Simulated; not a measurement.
One change: `BN(C)[SiH2][SiH3]` becomes `BN(C)[SiH3]`.

PBE0-D4/def2-TZVP geometries, multiplicity 1. Each molecule was computed in one conformer, which needn't be the lowest.

| property | `BN(C)[SiH2][SiH3]` |
| --- | --- |
| HOMO–LUMO gap (PBE/def2-TZVPP) / eV | 5.67 |
| HOMO energy (ωB97M-V/def2-TZVPP) / eV | -10.34 |
| size of the dipole moment (PBE/def2-TZVPP) / D | 1.42 |
| HOMO energy (B3LYP/def2-TZVPP) / eV | -7.82 |
| HOMO–LUMO gap (PBE0/def2-TZVPP) / eV | 7.85 |
| HOMO–LUMO gap (ωB97M-V/def2-TZVPP) / eV | 11.93 |

What does the change do to each property? (An estimate is asked.)

The program gave:
```csv
property,`BN(C)[SiH3]`,shift
HOMO–LUMO gap (PBE/def2-TZVPP) / eV,5.70,0.03
HOMO energy (ωB97M-V/def2-TZVPP) / eV,-10.31,0.03
size of the dipole moment (PBE/def2-TZVPP) / D,1.56,0.14
HOMO energy (B3LYP/def2-TZVPP) / eV,-7.79,0.03
HOMO–LUMO gap (PBE0/def2-TZVPP) / eV,7.88,0.03
HOMO–LUMO gap (ωB97M-V/def2-TZVPP) / eV,11.96,0.03
```

The zero-point energy changes by -45.0 kJ/mol with -9 modes. Dipoles are sizes alone; their direction can turn.

B3LYP here is the variant with VWN-RPA as its local correlation; programs differ in this.

Positive LUMOs are unbound, so they and the gaps depend on the basis.

Wall times of runs on species here (12 to 15 atoms): PBE0-D4/def2-TZVPP single point (2 runs), 4.6 to 4.9 s each; PBE0-D4/def2-TZVP vibrational analysis (2 runs), 3.8 to 4.5 min each. They ran on 2 to 4 threads of Arm Neoverse V1 (where recorded). Some hosts were shared with other jobs. The program was a development build.
